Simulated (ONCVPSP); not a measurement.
**actinium (Ac): one change to an ONCV potential, before and after**

```
Element                 : Ac
Generator               : ONCVPSP 4.0.1
Type                    : optimised norm-conserving Vanderbilt (ONCV)
Functional              : LDA (Perdew-Wang 92)
Relativity              : fully relativistic
Frozen core             : [Xe] 4f14 5d10
Valence charge          : 11
Reference configuration : 6s2 6p6 6d1 7s1 (charge +1)
Partial waves           : 6s+7s: rc 2.60 bohr, ncon 4, nbas 9, qcut 5.4 1/bohr, 2 projectors; 6p: rc 2.20 bohr, ncon 4, nbas 8, qcut 4 1/bohr, 3 projectors, debl 0.5 Ha; 6d: rc 4.00 bohr, ncon 4, nbas 9, qcut 3.6 1/bohr, 2 projectors, debl 2.6 Ha; f scattering state at 0.34 Ha: rc 4.15 bohr, ncon 4, nbas 9, qcut 2.6 1/bohr, 1 projector
Local potential         : polynomial inside 1.45 bohr (lpopt 3, dvloc0 2 Ha)
Core correction         : Teter function fitted to the true core (icmod 2), fcfact 0.2
```

Open shells are filled in proportion to 2j + 1.

In the p channel the program set the typed energies aside and used -0.892, 0.250, 0.750 Ha (j = l + 1/2; the other j can differ). In the f channel the program set the typed energies aside and used -0.203 Ha (j = l + 1/2; the other j can differ).

All-electron outer shells of the reference configuration (LDA (PZ), scalar-relativistic, ld1.x):

```tsv
shell	level (eV)	outermost node (bohr)	outermost maximum (bohr)
6s	-46.67	0.83	1.45
6p	-26.05	0.95	1.75
7s	-8.93	1.89	3.57
6d	-7.64	1.17	2.58
```

Change: s: qcut 6.1; p: qcut 4.5; d: qcut 4.1; f: qcut 2.9.

Cutoffs: the cutoffs (Ha) at which the residual kinetic energy of the hardest occupied pseudo-wave falls to 1 and 0.1 mHa per electron; they do not see the model core or the augmentation charge, which bear on the density cutoff. Errors are all-electron minus pseudo energies relative to the spin-unpolarised reference configuration.

Problem. Predict the effect on cutoff, ghosts and configuration errors.

Solution. The potential gets neither clearly harder nor softer (10 Ha and 39 Ha → 10 Ha and 32 Ha); of the 4 tests that both files solve, the error grows in 0 and shrinks in 3 by more than 15 % and 0.3 meV (median size 1.2 → 0.6 meV); the range in which the d5/2 phases agree narrows (upper end 4.0 → 0.4); neither file shows a bound ghost.

```tsv
quantity	base	changed
cutoff, loose	10 Ha	10 Ha
cutoff, tight	39 Ha	32 Ha
loose cutoff by channel	s 9.0 Ha, p 10 Ha, d 3.9 Ha	s 10 Ha, p 9.1 Ha, d 4.2 Ha
bound ghosts	none	none
GHOST(+) flags under 300 eV	f7/2 at 24.6 eV, f5/2 at 25.1 eV, s at 31.2 eV, p3/2 at 146.3 eV, p1/2 at 260.2 eV	f7/2 at 27.9 eV, f5/2 at 28.3 eV, s at 33.7 eV, p3/2 at 141.7 eV, p1/2 at 254.0 eV
error for 6s2 6p6 6d1 7s2, meV [ΔE -6.45 eV]	-0.8	-0.4
error for 6s2 6p6 6d1 7s0, meV [ΔE 11.51 eV]	-1.6	-0.7
error for 6s2 6p6 6d0 7s0, meV [ΔE 28.72 eV]	+3.9	-1.5
error for 6s2 6p6 6d1 7s1 7p1, meV [ΔE -3.59 eV]	-0.1	-0.1
s: phases at 2.64 bohr within 0.05 rad from the reference energy up to (Ha; the scan ends near 5)	1.1	1.2
p3/2: phases at 2.23 bohr within 0.05 rad from the reference energy up to (Ha; the scan ends near 5)	5.0	4.8
p1/2: phases at 2.23 bohr within 0.05 rad from the reference energy up to (Ha; the scan ends near 5)	to the end of the scan	to the end of the scan
d5/2: phases at 4.06 bohr within 0.05 rad from the reference energy up to (Ha; the scan ends near 5)	4.0	0.4
d3/2: phases at 4.06 bohr within 0.05 rad from the reference energy up to (Ha; the scan ends near 5)	0.4	0.3
f7/2: phases at 4.20 bohr within 0.05 rad from the reference energy up to (Ha; the scan ends near 5)	-0.1	-0.1
f5/2: phases at 4.20 bohr within 0.05 rad from the reference energy up to (Ha; the scan ends near 5)	-0.1	-0.1
rms error of d²Exc/dni dnj with the model core, mHa	3.40	3.49
```

Timing: two timed runs behind this took 11 s of wall time each, on one thread (processor not recorded).
